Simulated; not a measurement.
input.yaml

```yaml
crystal:
  periodic: [false, false, false]
  atoms:
    - { symbol: B, position_ang: [-0.2187, 1.6027, -0.0075] }
    - { symbol: O, position_ang: [0.5584, 0.4519, -0.1668] }
    - { symbol: As, position_ang: [-0.4236, -0.8806, 0.6516] }
    - { symbol: O, position_ang: [1.0877, -2.0559, 0.5357] }
    - { symbol: H, position_ang: [-0.1215, 2.3497, 0.8971] }
    - { symbol: H, position_ang: [-1.0593, 1.939, -0.8529] }
    - { symbol: H, position_ang: [-0.9965, -1.3604, -0.68] }
    - { symbol: H, position_ang: [1.2657, -2.1035, -0.4331] }
basis:
  gaussian: { orbitals: def2-SVP }
hamiltonian:
  xc: { name: BHLYP }
relax:
  f_tol: 0.015
  max_steps: 40
```

Command:

```bash
$ dft run input.yaml --threads 2 --pin off --max-ram 3072MiB --backend cpu --events-out ev --progress --plain --runs-dir out
```

Hardware: 2 threads of Arm Neoverse N1, on a shared host.

Q: Roughly how long does this run take, and how much memory?

A: 69 s, with a peak of 0.2 GiB, for 18 ionic steps.
